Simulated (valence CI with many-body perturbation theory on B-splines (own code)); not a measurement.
## Energy levels of No LXX

Method: relativistic CI+MBPT: five valence electrons over a frozen Dirac-Fock core [Ar] 3d10, radial functions for each j: 11 s, 11 p, 10 d, 8 f, 5 g, 2 h, with the one-electron correlation potential Σ1 (screened to all orders), the two-electron term Σ2, the three-electron term Σ3, Breit, model QED; selected single and double excitations, second order for the rest, scaled by the run's own slope (own B-spline code, finite nucleus).

The last digits are not significant, and no measured levels were compared; by estimate large intervals hold to a few tenths of a per cent, small ones and those within an open d or f shell to about a per cent. Among the levels kept, up to 2200 cm⁻¹ of a level comes from second order outside the variational space, and about a tenth of that is noise between levels of different J, which matters for small intervals.

Levels 136 to 175 of 175, with energies above the lowest level, (4s^2 4p1/2^2 4p3/2) J=3/2. "Leading %" is the weight of the configuration and term that name the level; weights of strongly mixed levels are sums over their largest components and can fall short. In the jj column 3d3/2^4 stands for four electrons in 3d with j = 3/2. Lifetimes count E1, E2, E3, M1 and M2 decay at the calculated energies, and are blank where another channel may lead or the interval is too uncertain; long ones can be off by a factor of two.

```tsv
No.	Configuration	Term	J	E (× 10³ cm⁻¹)	Leading %	Lifetime	Leading jj
136	4s.4p3.4d	6D°	1/2	12166	48	325 fs	4s 4p1/2 4p3/2^2 4d3/2 (98 %)
137	4s.4p3.4d	6D°	3/2	12170	35	184 fs	4s 4p1/2 4p3/2^2 4d3/2 (88 %)
138	4s.4p3.4d	4F°	5/2	12188	37	356 fs	4s 4p1/2 4p3/2^2 4d3/2 (97 %)
139	4s.4p3.4d	4G°	7/2	12261	36	249 fs	4s 4p1/2 4p3/2^2 4d3/2 (98 %)
140	4s2.4p.4d.4f	2F	7/2	12272	33	45.3 fs	4s^2 4p1/2 4d3/2 4f7/2 (92 %)
141	4s2.4p.4d.4f	2G	9/2	12286	30	52.7 fs	4s^2 4p1/2 4d3/2 4f7/2 (90 %)
142	4s2.4p.4d.4f	2D	5/2	12329	33	44.3 fs	4s^2 4p1/2 4d3/2 4f7/2 (93 %)
143	4s.4p3.4d	2G°	9/2	12351	46	295 fs	4s 4p1/2 4p3/2^2 4d3/2 (98 %)
144	4s.4p3.4d	4F°	3/2	12388	56	117 fs	4s 4p1/2 4p3/2^2 4d3/2 (96 %)
145	4s.4p3.4d	4D°	5/2	12457	25	62.6 fs	4s 4p1/2 4p3/2^2 4d3/2 (96 %)
146	4s.4p3.4d	2F°	7/2	12468	30	69.8 fs	4s 4p1/2 4p3/2^2 4d3/2 (93 %)
147	4s.4p3.4d	4D°	1/2	12477	65	77.6 fs	4s 4p1/2 4p3/2^2 4d3/2 (93 %)
148	4s.4p3.4d	4P°	3/2	12486	31	52.6 fs	4s 4p1/2 4p3/2^2 4d3/2 (96 %)
149	4s.4p3.4d	2D°	3/2	12522	27	59.6 fs	4s 4p1/2 4p3/2^2 4d3/2 (97 %)
150	4s.4p3.4d	2F°	5/2	12532	30	66.9 fs	4s 4p1/2 4p3/2^2 4d3/2 (98 %)
151	4s.4p3.4d	2G°	7/2	12541	61	55.5 fs	4s 4p1/2 4p3/2^2 4d3/2 (97 %)
152	4s.4p3.4d	2F°	5/2	12546	32	71.4 fs	4s 4p1/2 4p3/2^2 4d3/2 (97 %)
153	4s.4p3.4d	2P°	1/2	12678	46	37.3 fs	4s 4p1/2 4p3/2^2 4d3/2 (97 %)
154	4s.4p3.4d	2P°	3/2	12691	31	46.6 fs	4s 4p1/2 4p3/2^2 4d3/2 (93 %)
155	4s2.4p.4d.4f	4H	9/2	12694	33	429 fs	4s^2 4p1/2 4d5/2 4f5/2 (98 %)
156	4s2.4p.4d.4f	4G	7/2	12701	27	395 fs	4s^2 4p1/2 4d5/2 4f5/2 (97 %)
157	4s.4p3.4d	2F°	5/2	12711	31	36.0 fs	4s 4p1/2 4p3/2^2 4d3/2 (91 %)
158	4s2.4p.4d.4f	4F	5/2	12713	31	387 fs	4s^2 4p1/2 4d5/2 4f5/2 (97 %)
159	4s.4p3.4d	2P°	1/2	12731	36	36.0 fs	4s 4p1/2 4p3/2^2 4d3/2 (93 %)
160	4s.4p3.4d	2D°	3/2	12740	20	32.3 fs	4s 4p1/2 4p3/2^2 4d3/2 (80 %)
161	4s2.4p.4d.4f	4D	3/2	12743	31	378 fs	4s^2 4p1/2 4d5/2 4f5/2 (97 %)
162	4s2.4p.4d.4f	4D	1/2	12774	73	375 fs	4s^2 4p1/2 4d5/2 4f5/2 (98 %)
163	4s2.4p.4d.4f	2I	11/2	12778	37	445 fs	4s^2 4p1/2 4d5/2 4f5/2 (92 %)
164	4s2.4p.4d.4f	2F	7/2	12782	29	393 fs	4s^2 4p1/2 4d5/2 4f5/2 (96 %)
165	4s2.4p.4d.4f	2D	5/2	12802	27	407 fs	4s^2 4p1/2 4d5/2 4f5/2 (96 %)
166	4s2.4p.4d.4f	4D	3/2	12842	27	436 fs	4s^2 4p1/2 4d5/2 4f5/2 (97 %)
167	4s2.4p.4d.4f	2G	9/2	12844	38	336 fs	4s^2 4p1/2 4d5/2 4f5/2 (89 %)
168	4s2.4p.4d.4f	4P	1/2	12872	40	431 fs	4s^2 4p1/2 4d5/2 4f5/2 (98 %)
169	4s2.4p.4d.4f	4G	11/2	12927	57	718 fs	4s^2 4p1/2 4d5/2 4f7/2 (99 %)
170	4s2.4p.4d.4f	4D	7/2	12948	36	552 fs	4s^2 4p1/2 4d5/2 4f7/2 (98 %)
171	4s2.4p.4d.4f	2I	13/2	12960	40	878 fs	4s^2 4p1/2 4d5/2 4f7/2 (99 %)
172	4s2.4p.4d.4f	2G	9/2	12968	35	613 fs	4s^2 4p1/2 4d5/2 4f7/2 (98 %)
173	4s.4p3.4d	6D°	9/2	13010	47	398 fs	4s 4p1/2 4p3/2^2 4d5/2 (98 %)
174	4s.4p3.4d	4D°	7/2	13033	48	321 fs	4s 4p1/2 4p3/2^2 4d5/2 (97 %)
175	4s2.4p.4d.4f	2P	3/2	13041	28	499 fs	4s^2 4p1/2 4d5/2 4f7/2 (96 %)
```

Where two levels of one J and parity lie close, their mixing, g and order are uncertain.

The run behind this took 5.2 min of wall time on one thread of Arm Neoverse V1. The host was shared, so the time is rough.
